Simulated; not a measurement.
Values are calculated unless marked as measured or tabulated.
Orbital eigenvalues (eV) of the neptunium ion Np+, [Rn] 5f4 6d1 7s1, of relativity; Dirac values are averaged over j with weights 2j + 1. Spin-unpolarised spherical Kohn-Sham, PBE, point nucleus unless stated (finite: rms radius 5.7436 fm), a radial shooting solver on a logarithmic mesh with Libxc functionals. A level marked "c x" has the speed of light scaled by that factor and shares open shells by 2j + 1; other Dirac levels either fill j = l - 1/2 first or share by 2j + 1.

shell  non-rel.
4s      -1149.9
4p      -1019.6
4d      -776.55
4f      -439.59
5s      -255.71
5p      -205.01
5d      -116.32
6s      -42.531
6p      -28.432
5f      -16.756
6d      -9.0530
7s      -7.9334

Give the values at the level "Dirac, c x 2".

Answer. 
shell  Dirac, c x 2  change of magnitude (%)
4s          -1209.8                    +5.21
4p          -1042.6                    +2.26
4d          -774.24                    -0.30
4f          -430.52                    -2.07
5s          -270.19                    +5.66
5p          -209.64                    +2.26
5d          -114.97                    -1.17
6s          -44.952                    +5.69
6p          -28.863                    +1.52
5f          -15.096                    -9.91
6d          -8.7479                    -3.37
7s          -8.1998                    +3.36

Of two timed runs behind this, the shorter took 0.21 s of wall time and the longer 0.29 s, on one thread (processor not recorded).
